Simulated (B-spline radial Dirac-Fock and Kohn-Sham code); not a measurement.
**Scattering functions of Np⁸⁹⁺**

System: Np⁸⁹⁺, configuration [He] 2s2.

Input of the calculation (task.json; shells as n, l, electrons):

```json
{"items": [{
  "Z": 93,
  "q": 89,
  "cfg": [[1, 0, 2], [2, 0, 2]],
  "A": 237,
  "rrms": 5.7436,
  "do": ["scatter"],
  "s": [0.0, 0.05, 0.07, 0.08, 0.11, 0.13, 0.17, 0.21, 0.27, 0.34, 0.43, 0.54, 0.69, 0.87, 1.09, 1.38, 1.74, 2.2, 2.78, 3.5, 4.42, 5.58, 7.04],
  "pz": [0, 0.1, 0.13, 0.18, 0.24, 0.33, 0.44, 0.59, 0.8, 1.1, 1.4, 1.9, 2.6, 3.5, 4.8, 6.4, 8.6, 12.0, 16.0, 21.0, 28.0],
  "hv_scatter": [1000, 5000, 8047.8, 10000, 30000, 50000, 100000, 500000]
}]}
```

Launch: `python xray_run.py task.json out`

The computed values come from a radial finite-basis atomic code: configuration-average Dirac-Fock orbitals. f₀ is the Fourier transform of the spherical electron density, S the Waller-Hartree incoherent function, and s = sin θ/λ. The electron scattering factor follows from the Mott-Bethe formula f_e = 0.023934 Å⁻¹·(Z − f₀)/s².

| s (Å⁻¹) | f₀ | S | f_e (Å) |
| --- | --- | --- | --- |
| 0 | 4.000 | 0.000 | – |
| 0.05 | 4.000 | 0.000 | 852.052 |
| 0.07 | 4.000 | 0.001 | 434.721 |
| 0.08 | 4.000 | 0.001 | 332.833 |
| 0.11 | 3.999 | 0.001 | 176.045 |
| 0.13 | 3.999 | 0.002 | 126.044 |
| 0.17 | 3.998 | 0.003 | 73.708 |
| 0.21 | 3.998 | 0.005 | 48.303 |
| 0.27 | 3.996 | 0.008 | 29.221 |
| 0.34 | 3.994 | 0.013 | 18.428 |
| 0.43 | 3.990 | 0.020 | 11.522 |
| 0.54 | 3.984 | 0.032 | 7.306 |
| 0.69 | 3.974 | 0.052 | 4.475 |
| 0.87 | 3.959 | 0.081 | 2.816 |
| 1.09 | 3.936 | 0.126 | 1.794 |
| 1.38 | 3.898 | 0.199 | 1.120 |
| 1.74 | 3.840 | 0.308 | 0.705 |
| 2.2 | 3.750 | 0.472 | 0.441 |
| 2.78 | 3.615 | 0.705 | 0.277 |
| 3.5 | 3.422 | 1.011 | 0.175 |
| 4.42 | 3.151 | 1.387 | 0.110 |
| 5.58 | 2.805 | 1.783 | 0.069 |
| 7.04 | 2.410 | 2.131 | 0.044 |

f₀ starts at the number of electrons, 4. The sum of ⟨r²⟩ over the electrons is 0.007437 bohr². For an ion f_e diverges as s goes to zero, because of the net charge.
